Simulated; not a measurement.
Correlation energies of C₂H₆AlBClN, SMILES `[BH2][Al]([NH2])[C](=C)Cl` by basis set

```xyz
12

B    -1.0536   -1.8874    0.6987
Al    0.2960   -0.5220   -0.2173
N     1.6914   -1.0143   -1.1796
C     0.0554    1.4170   -0.0337
C    -0.9079    2.0024    0.6719
Cl    1.2092    2.4423   -0.8671
H    -0.9406   -2.2465    1.8377
H    -1.9996   -2.3497    0.1244
H     2.3246   -0.3527   -1.6019
H     1.9763   -1.9562   -1.3895
H    -1.6332    1.3877    1.1975
H    -1.0179    3.0795    0.7590
```

Charge 0, multiplicity 1. The structure was optimised at the PBE0-D4/def2-TZVP level. It is one conformer, not always the lowest. Frozen core, restricted reference. CBS rows extrapolate triple and quadruple zeta; past MP2 they add the triple-zeta difference.

```json
{"basis": "def2-SVP", "HF (Eh)": "-859.41964", "MP2 corr.": "-0.70344"}
{"basis": "def2-TZVPP", "HF (Eh)": "-859.84764", "MP2 corr.": "-0.89187"}
{"basis": "def2-QZVPP", "HF (Eh)": "-859.87495", "MP2 corr.": "-0.95934"}
```

Question: Estimate the CCSD correlation energy and the (T) correction in each basis where they were run (hartree).

Answer: 
```csv
basis,CCSD corr.,(T)
def2-SVP,-0.76804,-0.02389
def2-TZVPP,-0.95049,-0.04162
CBS(def2),-1.06794,as TZ
```

Wall-clock times of runs on this molecule (12 atoms): PBE0-D4/def2-SVP single point, 1.1 s; PBE0-D4/def2-QZVPP single point, 11 s; MP2/def2-QZVPP single point, 33 s; PBE0-D4/def2-TZVP relaxation, 4.1 min. They ran on 4 threads of Arm Neoverse V2 (where recorded). Some hosts were shared with other jobs. The program was a development build.
